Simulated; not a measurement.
Calculated with an electronic-structure code (gas phase, PBE0-D4/def2-TZVP geometries, no zero-point term in ΔE). CBS: MP2 limit from def2 TZ/QZ plus the TZ coupled-cluster correction, frozen cores. DFT in def2-TZVPP. B3LYP here is the variant with VWN-RPA as its local correlation; programs differ in this. Elements past krypton have def2 core potentials. For In, Se outer-core shells are correlated without core-valence functions, which leaves a few kJ/mol of doubt a bond. Scalar relativity is left out up to krypton. One conformer a species, not always the lowest.

Reaction (ligand exchange at the In–C bond): `C[CH](O)[InH2]` + H₂Se → `[SeH][InH2]` + ethanol

`C[CH](O)[InH2]`:

Cartesian coordinates in Å:
```
C -0.759 -1.024 0.510
C -0.077 -0.138 -0.506
O 1.244 -0.598 -0.813
In 0.459 1.874 0.164
H -1.771 -0.667 0.723
H -0.851 -2.055 0.139
H -0.206 -1.058 1.452
H -0.678 -0.094 -1.423
H 1.197 -1.510 -1.123
H 0.896 2.079 1.826
H 0.546 3.192 -0.950
```

H₂Se:

Cartesian coordinates in Å:
```
Se -0.483 -0.375 -0.308
H 0.857 0.086 -0.687
H -0.375 0.288 0.996
```

`[SeH][InH2]`:

Cartesian coordinates in Å:
```
Se 1.720 0.052 -0.548
In -0.595 0.340 0.371
H 1.413 -1.268 -1.114
H -1.697 -0.940 0.091
H -0.841 1.817 1.201
```

`CCO`:

```xyz
9

C     0.603   -0.375   -0.574
C    -0.577    0.347    0.039
O    -0.798   -0.010    1.389
H     0.713   -0.112   -1.629
H     0.474   -1.457   -0.498
H     1.536   -0.106   -0.068
H    -1.497    0.083   -0.487
H    -0.449    1.434   -0.060
H    -0.004    0.196    1.888
```

| level | ΔE (kcal/mol) | difference from CCSD(T)/CBS |
| --- | --- | --- |
| B97M-V | -39.7 | -0.4 |
| ωB97M-V | -38.9 | 0.4 |
| PBE-QIDH | -41.1 | -1.8 |
| revPBE | -39.6 | -0.3 |
| BLYP | -39.4 | -0.1 |
| PBE0 | -40.9 | -1.6 |
| B3LYP | -40.6 | -1.3 |
| MP2/def2-SVP | -40.0 | -0.7 |
| CCSD/def2-TZVPP | -39.1 | 0.2 |
| CCSD/CBS(def2) | -39.8 | -0.5 |
| CCSD(T)/CBS | -39.3 | 0 |

(1) What do rigid-rotor, harmonic-oscillator terms from PBE0-D4/def2-TZVP frequencies (298.15 K, 1 bar) make of the CCSD(T)/CBS value? (An estimate is asked.)

Largest T1 diagnostic among the species: 0.013.

Answers

(1) The program gave: ΔZPE = +4.0 kcal/mol, ΔH = -36.0 kcal/mol, ΔS = 0 J/(mol·K), ΔG = -36.0 kcal/mol.

Leaving LDA and LC-ωPBE aside and taking each functional with its dispersion term where it has one, the values, not all of them listed here, spread over 3.9 kcal/mol, from BHLYP-D4 to revPBE-D4. LDA lies +1.1 kcal/mol from PBE without D4. From r2SCAN to r2SCAN0 (25 % exact exchange), in def2-TZVPP and without D4, ΔE moves by −1.2 kcal/mol. The D4 term adds +1.2 kcal/mol with B3LYP and +0.6 kcal/mol with PBE0; it sums over pairs of atoms, weighted by their polarisabilities, and B3LYP, whose exchange is more repulsive, gets the larger term.

CCSD(T)/CBS has its own doubt, a few kJ/mol and more with outer-core shells, so smaller differences from it don't rank the levels.

Wall times of runs on species here (3 to 11 atoms): revPBE-D4/def2-TZVPP single point (4 runs), 0.45 to 2 s each; PBE0-D4/def2-TZVPP single point (4 runs), 0.56 to 3.1 s each; LC-wPBE/def2-TZVPP single point (3 runs), 0.72 to 3.2 s each; B97M-V/def2-TZVPP single point (4 runs), 2.3 to 9 s each; PBE0-D4/def2-TZVP relaxation (4 runs), 3.7 to 47 s each; PBE0-D4/def2-TZVP vibrational analysis (4 runs), 4.5 s to 2.6 min each. They ran on 2 to 4 threads of AMD EPYC 7R13 or Arm Neoverse V2 (where recorded). Some hosts were shared with other jobs. The program was a development build.
